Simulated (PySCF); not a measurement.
The vertical singlet excitations below were computed for one of the candidates. Method: TDDFT PBE0/def2-SVPD, vertical, gas phase, core orbitals frozen in the response in PySCF 2.14.0, density-fitted response routines. Geometries: GFN2-xTB, one conformer each.

```
state  λ (nm)       f
   S1   237.9  0.0013
   S2   233.0  0.0003
   S3   207.5   0.022
   S4   190.7   0.011
   S5   184.1   0.020
   S6   175.0   0.013
```

Triplets computed (Tamm–Dancoff): 4.38, 5.18 eV.

Orbital energies (eV): HOMO-3 -9.70, HOMO-2 -8.91, HOMO-1 -7.43, HOMO -6.33, LUMO -0.11, LUMO+1 0.78, LUMO+2 1.08.

Question: Which candidate is it? All have the formula C5H12N2.
A. `NC[C@@H](N)C1CC1`
B. `CN(CC/C=N/[H])C`
C. `C/N=C\[C@H](NC)C`
D. `CCNNC1CC1`
E. `CN1CCCN1C`

Answer: B. Its S1 lies at 5.21 eV; the nearest of the others has S1 at 5.59 eV. S1 is HOMO-1→LUMO (62%), HOMO→LUMO (37%). Löwdin shares by element: HOMO nitrogen 57% or more, carbon 23% or more (atoms not listed hold the other 19%); LUMO carbon 44% or more, nitrogen 37% or more, hydrogen 6% or more. At the same level the other candidates give, for their lowest levels:
- `CN1CCCN1C`: 217 nm (f 0.005); 204 nm (f 0.009); 191 nm (f 0.010); 186 nm (f 0.002); 182 nm (f 0.006); T1 5.63 eV; HOMO -6.18, LUMO 0.64 eV
- `NC[C@@H](N)C1CC1`: 200 nm (f 0.017); 193 nm (f 0.027); 189 nm (f 0.012); 181 nm (f 0.001); 181 nm (f 0.013); T1 6.01 eV; HOMO -6.58, LUMO 0.76 eV
- `C/N=C\[C@@H](C)NC`: 261 nm (f 0.001); 218 nm (f 0.001); 206 nm (f 0.002); 192 nm (f 0.006); 181 nm (f 0.023); T1 4.00 eV; HOMO -6.50, LUMO 0.04 eV
- `CCNNC1CC1`: 222 nm (f 0.014); 198 nm (f 0.017); 194 nm (f 0.008); 191 nm (f 0.024); 189 nm (f 0.002); T1 5.35 eV; HOMO -6.14, LUMO 0.70 eV

Conformer computed: `[H]/[N:7]=[CH:6]/[CH2:5][CH2:4][N:2]([CH3:1])[CH3:3]`: C1–N2–C4–C5 68°, N2–C4–C5–C6 163°, C4–C5–C6–N7 125°.

Without π bonds the low states may be Rydberg-like; a valence basis with one diffuse set may place them up to an eV too high.

Time and hardware: 5 timed runs behind this (TDDFT PBE0/def2-SVPD; inputs of 19 atoms) took 29 s to 2.2 min of wall time each (median 50 s), on one thread of various Arm Neoverse and Intel Xeon processors (where recorded). Some hosts were shared with other jobs.
